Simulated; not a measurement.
Results of a calculation; reference values are marked as such.
U84+, 8 electrons, occupied as [He] 2s2 2p4.

Level of theory: non-relativistic Kohn-Sham, PBE, spin-polarised, spherical densities, point nucleus; open shells are filled with parallel spins first (spin-orbit coupling, left out, can overturn this in heavy ions); relativity is left out, which matters for an element this heavy (a radial shooting solver on a logarithmic mesh with Libxc functionals).

Energy parts (eV):
| part | energy |
|---|---|
| total | -389059.41 |
| kinetic | 389051.06 |
| electron-nucleus | -791894.34 |
| Hartree | 17225.92 |
| exchange-correlation | -3442.04 |

Orbitals (lengths in bohr, moments of r in powers of bohr; r(90%) holds 90 % of the orbital's charge):
orbital,occ.,eigenvalue (eV),<1/r>,<r^4>,r(90%)
1s up,1,-109735.3,91.52,3.253e-07,0.0292
1s down,1,-109696.6,91.55,3.248e-07,0.0291
2s up,1,-25829.25,22.25,0.00004571,0.102
2s down,1,-25769.13,22.21,0.00004592,0.103
2p up,3,-25469.11,22.21,0.00002777,0.0906
2p down,1,-25393.38,22.18,0.00002794,0.0907

The highest occupied level is 2p down at -25393 eV. Spin moment in Bohr magnetons: 2. The spin density at the nucleus is -34.5 e/bohr^3 (1s -133.4, 2s 98.9). Virial ratio -V/T = 2.00002. For comparison, the ionisation energy in NIST's Atomic Spectra Database is 26150 eV (theoretical). In exact Kohn-Sham theory the highest level is minus the ionisation energy; the functional's error, spin-orbit coupling or QED terms that a run lacks, the filling of open shells and the uncertainty of a tabulated value can all part the two. The electron density at the nucleus is 5.486e+05 e/bohr^3. The density falls to 0.001 e/bohr^3 at r = 0.26 bohr. Summed over all electrons, <r^2> = 0.02664 bohr^2, which gives a Langevin (diamagnetic) susceptibility term of -0.0211 x 10^-6 cm^3/mol.

Cost: the calculation behind this took 0.06 s of wall time on one thread (processor not recorded).
